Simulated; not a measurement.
Consider the cleavage of the Si–Si bond: `NC1=C[SiH]1[SiH3]` + `[NH2][AlH2]` → `[AlH2][NH][SiH3]` + `NC1=C[SiH2]1`.

Isolated molecules relaxed with PBE0-D4/def2-TZVP; ΔE leaves out vibrations. CBS: MP2 limit from def2 TZ/QZ plus the TZ coupled-cluster correction, frozen cores. This one scheme is used for every species. Functionals use def2-TZVPP. B3LYP here is the variant with VWN-RPA as its local correlation; programs differ in this. Each species was taken in one conformer, which may not be the lowest.

CCSD(T)/CBS gives -48.1 kJ/mol.

Task: Another level gave -66.9 kJ/mol. Which?
A. HF/def2-TZVPP
B. PBE-D4/def2-TZVPP
C. PBE0-D4/def2-TZVPP
D. B3LYP/def2-TZVPP

Result: A. HF/def2-TZVPP -66.9, B3LYP -45.6, PBE0-D4 -34.3, PBE-D4 -27.0 kJ/mol.

Largest T1 diagnostic among the species: 0.014.

In def2-TZVPP, CCSD(T) changes the Hartree–Fock value by +18.1 kJ/mol (the triples alone add +2.9 kJ/mol) and MP2 changes it by +12.3 kJ/mol. From PBE to PBE0 (25 % exact exchange), in def2-TZVPP and without D4, ΔE moves by −7.6 kJ/mol.

CCSD(T)/CBS has its own doubt, a few kJ/mol and more with outer-core shells, so smaller differences from it don't rank the levels.

Wall times of runs on species here (6 to 12 atoms): PBE-D4/def2-TZVPP single point (4 runs), 1.7 to 2.9 s each on 2 to 4 threads; PBE0-D4/def2-TZVP vibrational analysis (3 runs), 46 s to 2 min each on 2 threads. The processor was Arm Neoverse V1 (where recorded). Some hosts were shared, and the program was a development build.
